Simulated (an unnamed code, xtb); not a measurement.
**C2H10B2N2: which of two isomers lies lower**

Structure a is `CB(C)NBN`, a singlet and structure b is `BNB(N)CC`, a singlet. Both are isolated molecules in the gas phase, relaxed with B3LYP-D3(BJ)/def2-SVP, each in the lowest conformer that the search found.

Quicker runs give these differences E(b) − E(a): GFN2-xTB −0.2 kJ/mol; HF/STO-3G +44.9 kJ/mol (at GFN2-xTB geometries); r2SCAN-D4/def2-SVP +58.6 kJ/mol (at GFN2-xTB geometries).

Task: Estimate E(b) − E(a) at the level CCSD(T)/def2-SVP + ΔMP2/def2-TZVPP.

Result: Calculated at CCSD(T)/def2-SVP + ΔMP2/def2-TZVPP: E(b) − E(a) = +51.3 kJ/mol, so structure a lies lower.

How the difference moves with the method:

| level | geometry | E(b) − E(a) (kJ/mol) | departure from the last row (kJ/mol) | job, with rough time for the two |
| --- | --- | --- | --- | --- |
| GFN2-xTB | GFN2-xTB | −0.2 | −51.5 | optimisation |
| HF/STO-3G | GFN2-xTB | +44.9 | −6.3 | single point, 0.34 s |
| r2SCAN-D4/def2-SVP | GFN2-xTB | +58.6 | +7.3 | single point, 3.2 s |
| B3LYP-D3(BJ)/def2-SVP | B3LYP-D3(BJ)/def2-SVP | +51.4 | +0.2 | optimisation, 37 s |
| HF/def2-SVP | B3LYP-D3(BJ)/def2-SVP | +51.6 | +0.3 | part of the CCSD(T) run |
| MP2/def2-SVP | B3LYP-D3(BJ)/def2-SVP | +49.4 | −1.9 | part of the CCSD(T) run |
| CCSD(T)/def2-SVP | B3LYP-D3(BJ)/def2-SVP | +46.6 | −4.6 | single point |
| CCSD(T)/def2-SVP + ΔMP2/def2-TZVPP | B3LYP-D3(BJ)/def2-SVP | +51.3 |  | single point, 47 s |

As drawn, b has 1 C–C, 1 B–H in place of 1 C–B, 1 C–H.

GFN2-xTB finds them nearly level. The largest departure from CCSD(T)/def2-SVP + ΔMP2/def2-TZVPP is that of GFN2-xTB, 51.5 kJ/mol. The last row adds to CCSD(T) the change of the MP2 difference between the two basis sets, here +4.6 kJ/mol.

With thermal terms from frequencies at re-optimised GFN2-xTB minima (ideal gas, soft modes damped towards free rotors, one conformer each, 298.15 K, 1 atm): on the last row, ΔE + ΔZPE = +51.9, ΔH = +50.4, ΔG = +54.7 kJ/mol.

The correlated steps freeze 6 core orbitals. Codes used: unnamed code, xtb 6.7.1; the last row on 4 threads of Arm Neoverse V1 on a shared host.

Wall time of the runs with 16 atoms in the input: unnamed code (10 runs), 0.16 to 26 s each. They ran on 4 threads of Arm Neoverse V1. The machines were shared, and the unnamed code was a development build.
